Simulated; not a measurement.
B II, configuration [He] 2s2 (the NIST ground configuration).

Calculated with a radial shooting solver on a logarithmic mesh with Libxc functionals: non-relativistic Kohn-Sham, PBEsol, spin-polarised, spherical densities, point nucleus.

Energy parts (eV):
| part | energy |
|---|---|
| total | -657.509 |
| kinetic | 654.917 |
| electron-nucleus | -1480.742 |
| Hartree | 260.884 |
| exchange-correlation | -92.569 |

Orbitals (lengths in bohr, moments of r in powers of bohr):
orbital  occ.  eigenvalue (eV)    <r^4>
1s          2        -192.4806  0.05832
2s          2         -19.3726    25.51

The highest occupied level is 2s at -19.373 eV. The density falls to 0.001 e/bohr^3 at r = 3.33 bohr. For comparison, the ionisation energy in NIST's Atomic Spectra Database is 25.155 eV (measured). In exact Kohn-Sham theory the highest level is minus the ionisation energy, but local and semilocal functionals leave it too shallow, through self-interaction and a potential that decays too fast; potentials with the right tail come closer. The electron density at the nucleus is 72.51 e/bohr^3. Virial ratio -V/T = 2.00396. Summed over all electrons, <r^2> = 7.841 bohr^2, which gives a Langevin (diamagnetic) susceptibility term of -6.21 x 10^-6 cm^3/mol.

Timing: the calculation behind this took 0.04 s of wall time on one thread (processor not recorded).
